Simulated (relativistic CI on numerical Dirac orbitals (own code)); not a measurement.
Calculated at this level of theory: Dirac-Coulomb-Breit CI, separate exchange-only KLI orbitals for each configuration, model QED (radiative potential, 1s self-energy scaled to tabulated hydrogen-like ionisation energies), unscaled Slater integrals (own radial code, finite nucleus).

The strongest absorption lines from the ground level of an ion, among the configurations computed and to levels below about 272 eV (vacuum wavelength in Å, gf): 54.091 (0.37), 54.293 (14), 55.053 (6.3), 56.309 (1.2), 60.227 (0.96), 68.093 (1.3), 68.106 (0.99), 69.551 (1.2).

(1) Which ion is it?
A. Es XXIX
B. Db XXXVII
C. Rg XLI
D. Db XXXV

Answers

(1) D. Db XXXV has 71 electrons and the ground level 5s²5p⁶5d³ ⁴F3/2; the strongest line goes to 5s²5p⁶5d²5f ²F°5/2. The pattern of lines fixes the number of electrons, and along that sequence the line energies rise steadily with the charge (about as its square where n changes within one kind of shell, about linearly where n is kept but much faster in heavy ions where fine structure, which grows about as Z⁴, sets the gap, and irregularly where shells cross), which fixes Z. Configurations outside the model, such as inner-shell arrays, can give stronger lines. At this charge energies of transitions that change n are usually good to better than 1 %, and those within a shell (Δn = 0) to a few per cent. Terms inside the open d or f shell come out 10 to 20 % too wide with unscaled integrals.

LS names give the leading component of a level, which can be under half, so a name can repeat, a term be missing and a line seem to break the LS rules.

The run behind this needed 5.1 s of wall time on one thread of Intel Xeon Platinum 8259CL (Skylake/Cascade Lake). The host was shared with other jobs, which can slow a run.
